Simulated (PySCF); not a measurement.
Here is a job for PySCF.
```python
from pyscf import gto, scf, dft

mol = gto.M(
    atom='''
O    -0.000000   -0.000000   -1.683669
C    -0.000000   -0.000000   -0.552454
S     0.000000    0.000000    1.049005
''',
    basis='def2-sv(p)',
    charge=1,
    spin=1,
    verbose=4,
)

mf = dft.UKS(mol)
mf.xc = 'r2scan'
mf = mf.density_fit(auxbasis='def2-universal-jkfit')
mf.kernel()
```

**Question.** Estimate the total energy that DF-R2SCAN/def2-SV(P) (PySCF) returns for this input.

**Answer.** -510.832248 Ha

**Question.** What <S^2> does DF-R2SCAN/def2-SV(P) give?

**Answer.** 0.761

**Question.** What Mulliken (on the basis functions themselves) charges in atom order does DF-R2SCAN/def2-SV(P) give?

**Answer.** O1 0.19, C2 0.28, S3 0.53

**Question.** What number of basis functions does DF-R2SCAN/def2-SV(P) give?

**Answer.** 46

**Question.** What HOMO energy does DF-R2SCAN/def2-SV(P) give?

**Answer.** -15.63 eV

**Question.** What is the computed nuclear repulsion energy (DF-R2SCAN/def2-SV(P))?

**Answer.** 78.9628 Eh

These values belong to the state on which the SCF converged, which isn't shown to be the lowest.
